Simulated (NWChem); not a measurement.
System: C$_{2}$H$_{3}$ClO$_{2}$Si; SMILES Cl[SiH]1OC=CO1

```xyz
9

Cl    -0.3889    -2.0280     0.0000
Si     0.6608    -0.2694     0.0000
O      0.1817     0.7516     1.2462
C     -0.4810     1.8115     0.6696
C     -0.4810     1.8115    -0.6696
O      0.1817     0.7516    -1.2462
H      2.0982    -0.5883     0.0000
H     -0.9354     2.5353     1.3442
H     -0.9354     2.5353    -1.3442
```
Atoms are numbered in this order, from 1.

Computed with NWChem. Structure relaxed at the PBE0/def2-SVP level.

Task: Among these, which level gives the highest value of “orbital gap (eV)”?
A) PW6B95/def2-TZVP
B) TPSSh/def2-TZVP
C) PBE/def2-TZVP
D) BLYP/def2-TZVP

Result: A, PW6B95/def2-TZVP. Values: PBE/def2-TZVP 4.60; BLYP/def2-TZVP 4.63; TPSSh/def2-TZVP 5.67; PW6B95/def2-TZVP 6.84
